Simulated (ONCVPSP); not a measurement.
# Cd (Z = 48): ONCV pseudisation with PBE, scalar-relativistic reference atom.

| Item | Value |
| --- | --- |
| Element | cadmium (Cd) |
| Generator | ONCVPSP 4.0.1 |
| Type | optimised norm-conserving Vanderbilt (ONCV) |
| Functional | PBE |
| Relativity | scalar-relativistic |
| Frozen core | [Ar] 3d10 |
| Valence charge | 20 |
| Reference configuration | 4s2 4p6 4d10 5s2 |
| Partial waves | 4s+5s: rc 1.25 bohr, ncon 4, nbas 7, qcut 8 1/bohr, 2 projectors; 4p: rc 1.25 bohr, ncon 4, nbas 7, qcut 10 1/bohr, 2 projectors, debl 3.9 Ha; 4d: rc 1.85 bohr, ncon 3, nbas 7, qcut 8.6 1/bohr, 3 projectors, debl 1.9 Ha |
| Local potential | polynomial inside 1.25 bohr (lpopt 5, dvloc0 0 Ha) |
| Core correction | Teter function fitted to the true core (icmod 2), fcfact 0.7 |

All-electron outer shells of the reference configuration (PBE, scalar-relativistic, ld1.x):

```tsv
shell	level (eV)	outermost node (bohr)	outermost maximum (bohr)
3d	-393.64	–	0.27
4s	-105.92	0.43	0.79
4p	-66.97	0.43	0.84
4d	-11.73	0.42	0.98
5s	-5.66	1.07	2.35
```

Results:

```
Cutoffs needed             : 37 Ha and 71 Ha (the cutoffs (Ha) at which the residual kinetic energy of the hardest occupied pseudo-wave falls to 1 and 0.1 mHa per electron)
Ghost test                 : no bound ghost flagged; GHOST(+) flagged for s at 457.8 eV
Largest excitation error   : -240 meV (all-electron minus pseudo) for 4s1 4p6 4d10 5s2, out of 4 test configurations
rms error of d²Exc/dni dnj : 2.40 mHa without and 0.68 mHa with the model core
```

Generation and tests took about 4.5 s on one core of a shared server CPU.
